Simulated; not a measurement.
Kinetic energies: the exact non-interacting value of the Kohn-Sham orbitals and orbital-free approximations, as 100 (|E| - |E exact|)/|E exact|, negative where the magnitude is too small. Species: Fe3+ [Ar] 3d5; F2+ [He] 2s2 2p3; Th4+ [Rn]; Si3+ [Ne] 3s1. All-electron calculation, non-relativistic Kohn-Sham, LDA (Slater exchange, Perdew-Wang correlation), spin-polarised, spherical densities, point nucleus. Program: a radial shooting solver on a logarithmic mesh with Libxc functionals. Every spin shell is full or empty, so the densities are truly spherical. Functionals are evaluated on that one density, not self-consistently.

functional          Fe3+      F2+     Th4+     Si3+
exact (hartree)  1257.70  96.8303  24344.5  285.451
Thomas-Fermi       -6.55    -8.77    -4.43    -7.56
von Weizsacker    -47.92   -23.27   -65.99   -36.29
TF + vW           +45.53   +67.96   +29.58   +56.16
TF + vW/9          -0.77    -0.24    -0.65    -0.48
TF + vW/5          +3.86    +6.58    +2.37    +5.19
LC94               -0.02    +0.10    +0.04    +0.17
APBEK              +0.08    +0.18    +0.06    +0.30
revAPBEK           +0.35    +0.76    +0.19    +0.69
Perdew 92          -0.75    -0.23    -0.65    -0.46
LKT               +25.09   +42.05   +15.22   +32.61
Ernzerhof          -0.32    +1.10    -0.46    +0.28

Timing: 4 timed runs behind this needed 0.06 to 0.22 s of wall time each, on one thread (processor not recorded).
